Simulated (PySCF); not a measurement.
The PySCF input:
```python
from pyscf import gto, scf, dft

mol = gto.Mole()
mol.atom = '''
    C     0.50356950   -1.03940032    0.08140884
    N    -0.77212937   -0.95907150    0.12013609
    C    -1.06127585    0.37600757    0.00254951
    C     0.10210446    1.08209930   -0.10755268
    N     1.11612041    0.14619005   -0.05465489
    H    -2.07628333    0.71794309    0.00668434
    H     0.29786495    2.12953942   -0.21518861
    H     2.10409248    0.33044835   -0.10829814
'''
mol.basis = '6-31g'
mol.spin = 1
mol.verbose = 5
mol.build()

mf = dft.UKS(mol)
mf.xc = 'pbe0'
mf.kernel()
```

Question: Estimate the total energy that PBE0/6-31G in PySCF returns for this input.

Answer: -225.1830 Eh

Question: Give the number of basis functions at the level PBE0/6-31G.

Answer: 51

Question: What is the computed Mulliken (on the basis functions themselves) charges in atom order (PBE0/6-31G)?

Answer: C1 0.42, N2 -0.42, C3 -0.10, C4 0.06, N5 -0.74, H6 0.20, H7 0.21, H8 0.37

Question: What nuclear repulsion energy does PBE0/6-31G give?

Answer: 155.8346 Eh

Question: Estimate the HOMO energy that PBE0/6-31G returns for this input.

Answer: -6.74 eV

These values belong to the state on which the SCF converged, which isn't shown to be the lowest.
